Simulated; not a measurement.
Pt (SMILES [Pt]), triplet (core potentials on Pt).

Input for the program:
Input:
```yaml
crystal:
  periodic: [false, false, false]
  atoms:
    - {symbol: Pt, position_ang: [0.00000000, 0.00000000, 0.00000000]}
basis:
  gaussian:
    orbitals: def2-SVPD
hamiltonian:
  xc: r2scan
magnetization: {spin_polarized: true, initial_magnetization: 2}
accuracy: high
```

Question: What does this run give for the number of basis functions, <S^2>, total energy?

Answer: 
The number of basis functions comes out as 35, the <S^2> is 2.001 and the total energy comes out as -119.3015 Eh.
